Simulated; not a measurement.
Species: silicon atom, Si (charge 0, triplet).

Quantity: electron affinity (to the quartet state of charge -1; a negative value means that the extra electron is unbound and the number depends on the basis; each state is the SCF solution reached for its spin), in eV. Valence correlation only, unless marked. UHF or UKS for open shells. Spin-orbit coupling is left out. Non-relativistic. Anions need diffuse functions: aug- sets have them; def2-D sets add few. CBS marks a two-point X^-3 extrapolation of the correlation energy; Hartree-Fock from the larger set.

Measured: 1.39 eV (pymatgen's periodic table); it holds spin-orbit, relativistic and core-correlation effects that the calculations lack.

```tsv
level	program	electron affinity (eV)	error against measurement
HF/aug-cc-pVDZ	unnamed code	0.87	-0.52
HF/aug-cc-pV(T+d)Z	unnamed code	0.85	-0.54
HF/aug-cc-pVQZ	unnamed code	0.85	-0.54
PBE0/def2-TZVPD	unnamed code	1.25	-0.14
wB97M-V/def2-TZVPD	unnamed code	1.04	-0.35
wB97X/def2-TZVPD	unnamed code	1.06	-0.33
MP2/aug-cc-pV(D+d)Z	unnamed code	1.31	-0.08
MP2/def2-SVPD	unnamed code	0.78	-0.61
MP2/aug-cc-pVTZ	unnamed code	1.39	0.00
MP2/CBS(def2-TZVPPD,def2-QZVPPD)	unnamed code	1.36	-0.03
SCS-MP2/aug-cc-pVDZ	unnamed code	1.15	-0.24
SCS-MP2/aug-cc-pVQZ	unnamed code	1.23	-0.16
CCSD/def2-SVPD	unnamed code	0.72	-0.67
CCSD/aug-cc-pV(T+d)Z	unnamed code	1.33	-0.06
CCSD/aug-cc-pVTZ	unnamed code	1.33	-0.06
CCSD/aug-cc-pV(Q+d)Z	unnamed code	1.34	-0.05
CCSD/CBS(def2-TZVPPD,def2-QZVPPD)	unnamed code	1.29	-0.10
CCSD(T)/aug-cc-pVTZ	unnamed code	1.39	0.00
CCSD(T)/def2-TZVPPD	unnamed code	1.19	-0.20
CCSD(T)/CBS(def2-TZVPPD,def2-QZVPPD)	unnamed code	1.36	-0.03
CCSD(T)/CBS(aug-cc-pV(T+d)Z,aug-cc-pV(Q+d)Z)	unnamed code	1.42	0.03
```

The program is a code for electronic structure.
